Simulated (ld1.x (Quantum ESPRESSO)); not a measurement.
# Which change was made? (U, TM)

uranium (U), norm-conserving Troullier–Martins (Kleinman–Bylander form), made with ld1.x (Quantum ESPRESSO) 7.5 (PW91, fully relativistic). Core [Xe] 4f14 5d10 6s2, reference 5f3 6p6 6d1 7s2 7p0. Waves: 6p (bound): rc 2.55 bohr; 6d (bound): rc 2.90 bohr; 5f (bound): rc 1.70 bohr; 7s (bound): rc 3.65 bohr. Local part: the s channel. Core correction: a·sin(br)/r model core inside 1.70 bohr.

Open shells are filled in proportion to 2j + 1 (rel_dist='average').

Cutoffs, loose and tight: the cutoffs (Ry, on a coarse ladder) from which the occupation-weighted sum of valence levels, in a spherical-Bessel basis at the reference potential, stays within 10 and 1 mRy of its value at 400 Ry. They do not see the model core or the augmentation charge, which bear on the density cutoff. Test errors are all-electron minus pseudo excitation energies from the reference, over the configurations 5f3 6p6 6d1 7s1 7p0; 5f3 6p6 6d1 7s0 7p0; 5f3 6p6 6d0 7s0 7p0; 5f3 6p5 6d1 7s2 7p0; 5f3 6p6 6d2 7s1 7p0; 5f3 6p6 6d2 7s0 7p0; 5f3 6p6 6d1.5 7s1.5 7p0; variants that change the core or the reference have their own tests.

The base gives: outcome: generated; cutoff, loose: 90 Ry; cutoff, tight: 100 Ry; bound ghosts: none; largest test error (meV): -131.

Question: After one change the result is: outcome: generated; bound ghosts: not determined; largest test error (meV): +313. Which change was it?
A. wave 7s (bound): rc 3.65 bohr becomes 7s (bound): rc 4.96 bohr
B. wave 7s (bound): rc 3.65 bohr becomes 7s (bound): rc 4.10 bohr
C. wave 7s (bound): rc 3.65 bohr becomes 7s (bound): rc 2.40 bohr

Answer: C. The others give: wave 7s (bound): rc 3.65 bohr becomes 7s (bound): rc 4.10 bohr → outcome: generated; cutoff, loose: 90 Ry; cutoff, tight: 100 Ry; bound ghosts: none; largest test error (meV): -99 | wave 7s (bound): rc 3.65 bohr becomes 7s (bound): rc 4.96 bohr → outcome: generated; cutoff, loose: 90 Ry; cutoff, tight: 100 Ry; bound ghosts: none; largest test error (meV): -281.

Timing: 4 timed runs behind this took 3.4 to 4.8 s of wall time each, on one thread (processor not recorded).
